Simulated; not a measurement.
The numbers below are computed, except where a source is named.
All-electron atom: Db3+ in [Rn] 5f12 6d2 7p2 (not the ground configuration).

Level of theory: Dirac Kohn-Sham, BLYP, spin-unpolarised, spherical densities, finite nucleus; open shells fill j = l - 1/2 first; Fermi nuclear charge, rms radius 5.96 fm (estimated from 0.836 A^(1/3) + 0.57 fm) (a radial shooting solver on a logarithmic mesh with Libxc functionals).

Energy parts (eV):
total: -1080745.35
kinetic: 1445622.95
electron-nucleus: -2898717.24
Hartree: 389131.25
exchange-correlation: -16782.30

Orbitals (lengths in bohr, moments of r in powers of bohr):
| orbital | occ. | eigenvalue (eV) | <r^4> |
|---|---|---|---|
| 1s1/2 | 2 | -161133.5 | 9.345e-08 |
| 2s1/2 | 2 | -31786.04 | 0.00001173 |
| 2p1/2 | 2 | -30866.59 | 6.343e-06 |
| 2p3/2 | 4 | -23293.79 | 0.00001575 |
| 3s1/2 | 2 | -8386.538 | 0.0004182 |
| 3p1/2 | 2 | -7948.286 | 0.0003433 |
| 3p3/2 | 4 | -6144.657 | 0.0006624 |
| 3d3/2 | 4 | -5457.021 | 0.0004047 |
| 3d5/2 | 6 | -5125.074 | 0.0004821 |
| 4s1/2 | 2 | -2333.482 | 0.007998 |
| 4p1/2 | 2 | -2124.650 | 0.007836 |
| 4p3/2 | 4 | -1624.339 | 0.01391 |
| 4d3/2 | 4 | -1296.793 | 0.01355 |
| 4d5/2 | 6 | -1210.861 | 0.01568 |
| 4f5/2 | 6 | -779.5505 | 0.01371 |
| 4f7/2 | 8 | -755.0019 | 0.01468 |
| 5s1/2 | 2 | -594.9547 | 0.1232 |
| 5p1/2 | 2 | -505.4584 | 0.1384 |
| 5p3/2 | 4 | -369.5432 | 0.2472 |
| 5d3/2 | 4 | -238.5569 | 0.3530 |
| 5d5/2 | 6 | -218.5889 | 0.4140 |
| 5f5/2 | 6 | -69.2858 | 1.282 |
| 5f7/2 | 6 | -65.6902 | 1.423 |
| 6s1/2 | 2 | -124.7489 | 2.461 |
| 6p1/2 | 2 | -95.1732 | 3.491 |
| 6p3/2 | 4 | -69.7219 | 7.044 |
| 6d3/2 | 2 | -35.9321 | 21.87 |
| 6d5/2 | 0 | -33.7217 | 26.42 |
| 7p1/2 | 2 | -25.7951 | 110.5 |
| 7p3/2 | 0 | -21.5901 | 196.3 |

The highest occupied level is 7p1/2 at -25.795 eV. The configuration is held as typed, so some empty levels lie below it. The electron density at the nucleus is 1.879e+07 e/bohr^3. Summed over all electrons, <r^2> = 61.53 bohr^2, which gives a Langevin (diamagnetic) susceptibility term of -48.7 x 10^-6 cm^3/mol.

The run behind this needed 0.35 s on one thread (processor not recorded).
